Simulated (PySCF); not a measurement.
Zero-point energy (kcal/mol) of eight silicon and germanium compounds: PBE-D3(BJ) beside ωB97X-D3(BJ), computed with PySCF for isolated molecules in the bases named; differences from unrounded values. The eight are the first of their class met in an unordered collection, after screening for sound electronic states; none was chosen by its value. Each level has its own optimised geometry.

```json
[
 {"molecule": "C₂H₁₀O₂Si₂, SMILES C[C@H](O)[SiH2]O[SiH3]", "basis": "def2-SVP", "ωB97X-D3(BJ)": "74.76", "PBE-D3(BJ)": "71.51", "difference": "-3.25"},
 {"molecule": "C2H4FNOSi, SMILES N#C[C@@H](F)[SiH2]O", "basis": "def2-SVP", "ωB97X-D3(BJ)": "37.98", "PBE-D3(BJ)": "36.16", "difference": "-1.82"},
 {"molecule": "1-silylprop-2-en-1-one (C₃H₆OSi), SMILES C=CC(=O)[SiH3]", "basis": "def2-SVP", "ωB97X-D3(BJ)": "48.58", "PBE-D3(BJ)": "46.34", "difference": "-2.23"},
 {"molecule": "C3H6OSi, SMILES O=C1[SiH2]CC1", "basis": "def2-SVP", "ωB97X-D3(BJ)": "50.59", "PBE-D3(BJ)": "48.21", "difference": "-2.38"},
 {"molecule": "C3H7FSi, SMILES FC1C[SiH2]C1", "basis": "def2-SVP", "ωB97X-D3(BJ)": "58.07", "PBE-D3(BJ)": "55.58", "difference": "-2.49"},
 {"molecule": "C3H7ClOSi, SMILES C=C(Cl)[Si@@H](C)O", "basis": "def2-SVP", "ωB97X-D3(BJ)": "59.04", "PBE-D3(BJ)": "56.63", "difference": "-2.41"},
 {"molecule": "C₂H₁₀O₂Si₂, SMILES C[C@@H](O[SiH3])[SiH2]O", "basis": "def2-SVP", "ωB97X-D3(BJ)": "74.31", "PBE-D3(BJ)": "71.09", "difference": "-3.23"},
 {"molecule": "C4H5NSi, SMILES [SiH3][C@@H](C#N)C#C", "basis": "def2-SVP", "ωB97X-D3(BJ)": "44.84", "PBE-D3(BJ)": "42.60", "difference": "-2.24"}
]
```

PBE-D3(BJ) lies below ωB97X-D3(BJ) in 8 and above it in 0 of the eight; the mean signed difference is -2.51 and the largest -3.25 kcal/mol.
